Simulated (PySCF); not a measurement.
Isomers of C8H12S, one GFN2-xTB conformer each. Single-point energies are computed at PBE0/pcSseg-1 (PySCF, gas phase, no added dispersion term), electronic only.

Task: Rank them by PBE0/pcSseg-1 energy, lowest first (kJ/mol).
A. `CC(=S)C#CC(C)(C)C`
B. `[CH2:1]=[C:2]([CH:3]=[C:4]([CH3:5])[CH3:6])[C:7]([CH3:8])=[S:9]` with C1–C2–C3–C4 47°, C1–C2–C7–C8 9°
C. 3-tert-butylthiophene, `CC(C)(C)c1ccsc1`

Result: C (0.0), B (131.5), A (181.9).

As drawn, the lowest has an aromatic ring, which the highest lacks; the highest has a C≡C bond and a C=S bond, which the lowest lacks. GFN2-xTB itself gives, in the same order: 0.0, 146.5, 156.2. Both levels put the same isomer lowest; measured from each level's own lowest isomer, the values differ by up to 25.7 kJ/mol (CC(=S)C#CC(C)(C)C: 156.2 against 181.9).

Task: Which frontier levels, dipoles and rotational constants go with these structures?

Result: 
```
            SMILES  HOMO (eV, PBE0/pcSseg-1)  LUMO (eV)  dipole (D)       A, B, C (MHz)
   CC(C)(C)c1ccsc1                     -6.75      -0.21        0.94  2829, 918.9, 817.5
C=C(C=C(C)C)C(C)=S                     -6.15      -2.51        2.91  2202, 859.0, 669.4
 CC(=S)C#CC(C)(C)C                     -6.25      -2.42        3.65  2580, 604.3, 550.4
```

Run times: 3 timed runs behind this (PBE0/pcSseg-1 NMR shielding; inputs of 21 atoms) took 44 s to 2.7 min of wall time each, on one thread of Intel Xeon at 2.5 GHz (where recorded). Some hosts were shared with other jobs, which can slow a run.
